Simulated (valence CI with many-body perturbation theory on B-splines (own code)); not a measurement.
Mc XCV: one-electron terms

Method: configuration interaction combined with many-body perturbation theory (CI+MBPT): three valence electrons over a frozen Dirac-Fock core [Ar], a basis of 9 s, 9 p, 10 d, 8 f, 5 g, 3 h, 1 i functions for each j, with the one-electron correlation potential Σ1, the two-electron term Σ2, the three-electron term Σ3, Breit, model QED; selected CI, second order for the rest (own B-spline code, finite nucleus).

No measured spectrum was set against this ion. As an estimate, large intervals hold to a few tenths of a per cent, small ones and those within an open d or f shell to about a per cent. The list stops below the first excitations out of the core. Only levels of the ground parity were solved; by the run's estimate the other parity begins above the list, which can be wrong where configurations are misplaced. The start configuration was taken from a lighter ion of the sequence.

These are the spectroscopic orbitals of the CI (the correlating ones are not listed), shaped by the core and the other valence electrons. h is the expectation value of the core's Dirac-Fock operator, without the valence repulsion; Σ1 is computed up to l = 3 at one energy for each symmetry, that of its lowest orbital but kept below the first core excitation, so for empty shells it is not the orbital's own correlation shift; Breit and QED include the response of the core.

```csv
Orbital,h (hartree),Σ1 (cm⁻¹),Breit (cm⁻¹),QED (cm⁻¹),⟨r⟩ (bohr)
4s1/2,-381.93,-11455,111447,80380,0.1916
5s1/2,-232.16,-4178,51175,38544,0.3160
6s1/2,-155.77,-2060,27274,21258,0.4722
4p1/2,-375.72,-13722,176420,21826,0.1848
5p1/2,-229.12,-5098,82994,10504,0.3103
6p1/2,-154.07,-2557,43542,5806,0.4675
4p3/2,-326.78,-9878,66758,21090,0.2149
5p3/2,-205.23,-3963,33242,10657,0.3481
6p3/2,-140.68,-2045,22839,6073,0.5133
3d3/2,-581.66,-26047,167753,-5182,0.09420
4d3/2,-318.74,-13225,65430,-483,0.1989
5d3/2,-201.34,-5297,32735,5.6,0.3343
3d5/2,-559.63,-17159,90237,4207,0.09996
4d5/2,-309.84,-11025,36273,2865,0.2059
5d5/2,-196.83,-4260,18173,1647,0.3430
4f5/2,-303.35,-30647,14330,-2572,0.1789
5f5/2,-193.82,-11590,6429,-1213,0.3175
4f7/2,-299.86,-19327,4363,-447,0.1824
5f7/2,-191.97,-7483,2306,-132,0.3216
5g7/2,-190.31,,1411,-474,0.2834
5g9/2,-189.34,,211,95.7,0.2858
```

Among the shells of the start configuration 3d3, Σ1 is largest in size for 3d3/2, where it is 0.020 % of h.

Lowest root of each symmetry, sizes in configuration state functions:

```
  J  Parity  Roots  Reference  Variational  Second order  Change by selected CI (cm⁻¹)  Change by second order (cm⁻¹)
3/2    even      2         71         4968          2594                         -9807                             -1
```

The run behind this needed 18 s of wall time on one thread of Arm Neoverse V2. The host was shared with other jobs.
